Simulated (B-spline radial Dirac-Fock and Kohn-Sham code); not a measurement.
# X-ray scattering factor of Lr⁹⁵⁺

System: Lr⁹⁵⁺, configuration 1s2 2s2 2p4.

Calculated with a B-spline atomic structure program, using configuration-average Dirac-Fock orbitals. f₀ is the Fourier transform of the spherical electron density, S the Waller-Hartree incoherent function, and s = sin θ/λ.

```csv
s (Å⁻¹),f₀,S
0,8.000,0.000
0.08,7.999,0.001
0.09,7.999,0.001
0.11,7.999,0.002
0.13,7.998,0.002
0.15,7.997,0.003
0.18,7.996,0.005
0.21,7.995,0.006
0.25,7.993,0.009
0.3,7.990,0.013
0.36,7.985,0.019
0.42,7.980,0.026
0.5,7.972,0.036
0.6,7.960,0.052
0.71,7.944,0.073
0.84,7.921,0.102
1,7.889,0.144
1.18,7.846,0.200
1.4,7.785,0.279
1.66,7.700,0.387
1.97,7.582,0.537
2.34,7.420,0.740
2.78,7.200,1.012
```

f₀ starts at the number of electrons, 8. The sum of ⟨r²⟩ over the electrons is 0.01522 bohr².
